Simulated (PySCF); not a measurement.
CdCl2, charge -1, doublet, at a GFN2-xTB geometry (such geometries of metal compounds can be far from the true shape) (a state made from the parent by changing its charge; the spin is typed, not shown lowest) (all electrons, no relativity); M062X/3-21G run with PySCF.

Starting point, a job that works:

PySCF was given this input:
```python
from pyscf import gto, scf, dft

mol = gto.Mole()
mol.atom = '''
    Cd   -0.475143    0.219844   -0.375642
    Cl    2.110037    0.109058   -1.044692
    Cl   -0.768457   -0.729794    2.105328
'''
mol.basis = '3-21g'
mol.charge = -1
mol.spin = 1
mol.verbose = 4
mol.build()

mf = dft.UKS(mol)
mf.xc = 'm062x'
mf.kernel()
```

It converges to -6358.74110 Eh.

Edit:
```diff
 mol.basis = '3-21g'
-mol.charge = -1
 mol.spin = 1
```

Task: Predict the outcome of the edited job.

Result: The charge was left out. The program stops before any SCF cycle: `RuntimeError: Electron number 82 and spin 1 are not consistent`.

Edit:
```diff
 mol.atom = '''
-    Cd   -0.475143    0.219844   -0.375642
-    Cl    2.110037    0.109058   -1.044692
-    Cl   -0.768457   -0.729794    2.105328
+Cd   -0.47514313    0.21984384   -0.37564211
+Cd   -0.47514313    0.21984384   -0.37564211
+Cl    2.11003741    0.10905818   -1.04469193
+Cl   -0.76845680   -0.72979373    2.10532848
 '''
```

Task: What happens when this is run?

Result: The line of atom 1 was pasted twice. The program stops before any SCF cycle: `RuntimeError: Ill geometry`.

Edit:
```diff
-mf = dft.UKS(mol)
+mf = dft.RKS(mol)
 mf.xc = 'm062x'
```

Task: What happens when this is run?

Result: A restricted method was typed for an open shell. The run ends without an error, but with the result of another method (restricted open-shell): -6358.74051 Eh against -6358.74110 Eh for the correct input (0.372 kcal/mol).

Edit:
```diff
 mol.atom = '''
-    Cd   -0.475143    0.219844   -0.375642
-    Cl    2.110037    0.109058   -1.044692
-    Cl   -0.768457   -0.729794    2.105328
+Cd   -0.47514313    0.21984384
+Cl    2.11003741    0.10905818   -1.04469193
+Cl   -0.76845680   -0.72979373    2.10532848
 '''
```

Task: What does the program do after this edit?

Result: The z coordinate of atom 1 was lost. The program stops before any SCF cycle: `ValueError: Zmatrix format error at L1 Cl    2.11003741    0.10905818   -1.04469193`.
